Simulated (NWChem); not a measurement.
```
            SMILES  formula       geometry optimised at
-  ---------------  -------  --------------------------
A       [SH][HfH3]    HfH4S               PBE0/def2-SVP
B     N[Si](N)(N)N   SiN4H8  B3LYP/6-31G* (spherical d)
C       [Cl][GaH2]   GaH2Cl  B3LYP/6-31G* (spherical d)
D  [OH][Ag]<-[OH2]   AgH3O2               PBE0/def2-SVP
```

Rank by lowest singlet excitation energy, lowest first, as NWChem gives it at B3LYP/def2-SVP, TDA; def2 core potentials past Kr. Flexible species stand in one conformer each, which need not be the lowest.

D (3.24 eV), A (4.23 eV), C (4.85 eV), B (6.31 eV)
